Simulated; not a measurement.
Effect of the nuclear size on neutral roentgenium, [Rn] 5f14 6d10 7s1. Calculated with a radial shooting solver on a logarithmic mesh with Libxc functionals: Dirac Kohn-Sham, exchange-only LDA, spin-unpolarised, spherical densities, finite nucleus; Fermi nuclear charge, rms radius 6.05 fm. The rms radius is varied about that value; shifts are against it.

rms radius (fm)  total energy shift (eV)  density at nucleus (e/bohr^3)  1s1/2 shift (meV)  2s1/2 shift (meV)  6s1/2 shift (meV)  6p1/2 shift (meV)  7s1/2 shift (meV)  6d5/2 shift (meV)  7p1/2 (empty) shift (meV)
4.9628                              -819                      3.809e+07            -293000             -61800               -307              -43.7              -31.4               5.64                      -1.09
5.6891                              -275                      3.366e+07             -98400             -20700               -103              -14.7              -10.5               1.89                     -0.367
6.0522                                 0                      3.183e+07              0.000              0.000              0.000              0.000              0.000              0.000                      0.000
6.3367                               217                      3.053e+07              77600              16300               80.9               11.6               8.27              -1.49                      0.290
6.9661                               699                      2.802e+07             250000              52600                261               37.6               26.7              -4.82                      0.940

Slopes of the eigenvalues against <r^2> in GHz/fm^2, as finite differences over the two radii next to the reference (eigenvalue slopes, not the field-shift constants of lines): 1s1/2 5470000, 2s1/2 1150000, 6s1/2 5700, 6p1/2 818, 7s1/2 584, 6d5/2 -105, 7p1/2 (empty) 20.4.

Run times: 5 timed runs behind this needed 0.3 s of wall time each, on one thread of Arm Neoverse N1. The hosts were shared with other jobs.
